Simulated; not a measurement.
CH4BrClOSi (`C[Si](O)(Cl)Br`). Charge 0, multiplicity 1.

Z-matrix (Å, degrees):
```
C
Si 1 1.838
H 1 1.092 2 109.7
H 1 1.092 2 109.9 3 -119.8
H 1 1.091 2 110.4 3 120.0
O 2 1.627 1 108.6 3 59.8
Cl 2 2.051 1 110.8 3 -61.2
Br 2 2.221 1 111.0 3 -179.5
H 6 0.959 2 118.6 1 177.6
```

**Question.** List the harmonic frequencies (cm⁻¹, unscaled) at PBE0-D4/def2-TZVP. (Best estimate.)

**Answer.** The program gave: 139, 145, 156, 211, 222, 263, 293, 408, 538, 742, 780, 806, 857, 958, 1283, 1440, 1442, 3061, 3151, 3159, 3916.

**Question.** Is this a minimum?

**Answer.** Yes, all 21 modes are real.

**Question.** Give the ideal-gas thermochemistry at 298.15 K and 1 bar (rigid rotor, harmonic oscillator; point group C1, symmetry number 1).

**Answer.** Zero-point energy 143.4 kJ/mol; H(298) − E = 165.9 kJ/mol; entropy 368.6 J/(mol·K), of which translation 173.3, rotation 121.0, vibration 74.3; G(298) − E = 56.0 kJ/mol.

**Question.** Rotational constants (cm⁻¹)?

**Answer.** 0.08445, 0.04205, 0.0365.

Wall times of runs on this molecule (9 atoms): PBE0-D4/def2-TZVP relaxation, 62 s; PBE0-D4/def2-TZVP vibrational analysis, 5.1 min. They ran on 4 threads of Arm Neoverse N1. The hosts were shared, so the times are rough. The program was a development build.
